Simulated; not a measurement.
Values are calculated unless marked as measured or tabulated.
Species: Np11+. Configuration: [Hg] 6p2. Level of theory: scalar-relativistic Kohn-Sham, r2SCAN, spin-polarised, spherical densities, finite nucleus; open shells are filled with parallel spins first (spin-orbit coupling, left out, can overturn this in heavy ions); meta-GGA in the generalised Kohn-Sham scheme; Fermi nuclear charge, rms radius 5.7436 fm (a radial shooting solver on a logarithmic mesh with Libxc functionals).

Radial electron density D(r) = 4 pi r^2 rho(r):

r (bohr)   D(r) (e/bohr)  spin D(r)
0.0007179          15.07  -0.000150
0.0009576          22.07  -0.000211
0.001267           31.47  -0.000281
0.00169            44.40  -0.000347
0.002254           60.94  -0.000354
0.003006           80.68  -0.000171
0.004009           101.9   0.000510
0.005305           120.5    0.00227
0.007075           132.7    0.00643
0.009437           133.9     0.0151
0.01259            125.4     0.0311
0.01679            118.2     0.0555
0.02239            128.7     0.0823
0.02963            158.5     0.0917
0.03951            182.8     0.0596
0.0527             170.2    0.00325
0.07029            145.7     0.0211
0.09375            161.3      0.142
0.124              175.1      0.132
0.1654             129.8   -0.00714
0.2207             110.0      0.203
0.2943             127.7      0.257
0.3925             86.67   -0.00665
0.5194             46.36      0.580
0.6927             37.76      0.394
0.9239             22.72     0.0676
1.232              9.791       1.79
1.644              3.572       1.80
2.175             0.6353      0.448
2.9              0.02904     0.0242
3.869          0.0002349   0.000215

D(r) has 4 maxima, at r = 0.00837, 0.0418, 0.116, 0.287 bohr, and minima at 0.0169, 0.0737, 0.205 bohr, inside which lie 1.83, 10.85, 30.09 electrons.

The run behind this took 0.29 s (wall time) on one thread (processor not recorded).
